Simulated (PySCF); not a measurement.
## `C#CC[Si@@H]1C[C@H]1F` in a uniform electric field

Species: C5H7FSi.
Cartesian coordinates in Å at the GFN2-xTB level; atoms count from 1:
```xyz
14
C5H7FSi angstrom
C      2.1072    0.9272   -1.4015
C      1.7528   -0.0002   -0.7329
C      1.3135   -1.1133    0.0744
Si    -0.4839   -0.8891    0.6655
C     -1.6563    0.1655   -0.3691
C     -1.1308    0.8798    0.8837
F     -2.0866    1.1498    1.8355
H      2.4331    1.7323   -1.9892
H      1.3944   -2.0316   -0.5106
H      1.9807   -1.2155    0.9330
H     -1.0245   -1.9374    1.5127
H     -2.7172   -0.0397   -0.3481
H     -1.3488    0.5971   -1.3114
H     -0.5343    1.7746    0.7360
```

Level: PBE0/def2-SVPD (PySCF); nuclei fixed, core orbitals frozen in the response. Permanent dipole (1.404, -1.371, -1.119) D (1 au = 2.5417 D). Static polarisability (au):

```
x    86.62  -0.76  -8.95
y    -0.76  86.26 -10.78
z    -8.95 -10.78  76.14
```

Only the terms in μ and α are kept: μ(F) = μ + αF and ΔE = −μ·F − ½ F·αF.

Q: A field of 0.002 au (0.103 V/Å) is applied along each axis in both senses. Find the induced dipole, the size of the total dipole and the two energy terms.

A: 
| field along | induced x (D) | induced y (D) | induced z (D) | total size (D) | −μ·F (kJ/mol) | −½F·αF (kJ/mol) |
| --- | --- | --- | --- | --- | --- | --- |
| +x | 0.440 | -0.004 | -0.045 | 2.578 | -2.901 | -0.455 |
| −x | -0.440 | 0.004 | 0.045 | 1.987 | +2.901 | -0.455 |
| +y | -0.004 | 0.439 | -0.055 | 2.051 | +2.832 | -0.453 |
| −y | 0.004 | -0.439 | 0.055 | 2.528 | -2.832 | -0.453 |
| +z | -0.045 | -0.055 | 0.387 | 2.101 | +2.312 | -0.400 |
| −z | 0.045 | 0.055 | -0.387 | 2.470 | -2.312 | -0.400 |

Q: For the field (-0.0010, 0.0008, -0.0012) au, what is the induced dipole, and what angle does it make with the field?

A: αF = (-0.194, 0.210, -0.231) D, at 7.7° to the field. The polarisability along this direction, F·αF/F², is 81.79 au, against a mean of 83.01 au.

Q: At what field along the permanent dipole would the induced dipole along it equal the permanent one, in this linear picture?

A: The polarisability along the dipole is 83.52 au, so F = 0.8888 au / 83.52 au = 0.0106 au = 0.55 V/Å; higher-order terms are ignored.

Q: What field makes μF equal to kT at 200 K?

A: kT = 0.6334 × 10⁻³ Eh, so F = 0.000713 au = 3.66 MV/cm.

Q: A unit point charge sits 11 Å away. Estimate the induction energy −αe²/2R⁴ with the mean polarisability, treating the molecule as a point.

A: R = 20.79 bohr, so the energy is −83.0/(2 × 20.79⁴) Eh = -0.584 kJ/mol. The charge–dipole term at its most favourable orientation, −μe/R², is -5.4 kJ/mol.

Isolated species at its GFN2-xTB geometry (one conformer only).

The TDDFT PBE0/def2-SVPD run behind this (14 atoms in its input) took 39 s of wall time on one thread of Arm Neoverse V1, with a peak memory of 0.81 GiB. The host was shared with other jobs, which can slow a run.
